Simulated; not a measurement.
Cost and difference from CCSD(T) for BH3N (multiplicity 2, 80 basis functions): one start relaxed (with any descent from a saddle) and its vibrations computed at each level with the program in def2-TZVP; correlated levels with the program's default frozen cores. Costs are ratios of processor time on one shared machine, given to one figure, and levels within a factor of 2 count as equal; they include the program's searches for a lower electronic state, finite-difference vibrations and, for the cheapest levels, a share of start-up time. The cheapest run took about 20 core-seconds; the ratios of the correlated levels grow steeply with the size of the molecule.

End geometry at CCSD(T) (unrestricted):

```xyz
5

B      0.8349    -0.1791     0.3884
N     -0.4998     0.0188     0.0813
H      1.7352    -0.0365    -0.3849
H     -0.8255     0.3041    -0.8346
H     -1.2448    -0.1075     0.7500
```
Charge 0, spin multiplicity 2.

| level | relative cost | geometry steps | largest bond-length difference (Å) | mean absolute wavenumber difference, modes matched by rank (cm⁻¹) |
|---|---|---|---|---|
| HF | 1 | 10 | 0.018 | 106 |
| CAM-B3LYP | 3 | 10 | 0.012 | 12 |
| MP2 | 4 | 10 | 0.004 | 20 |
| CCSD(T) | 70 | 11 | zero by definition | zero by definition |

CCSD(T) costs about 70 times the cheapest level here. Below it, the mean wavenumber difference runs from 12 cm⁻¹ (CAM-B3LYP) to 106 cm⁻¹ (HF).

CCSD(T) is a level with limits of its own, so these are differences from it and not errors.
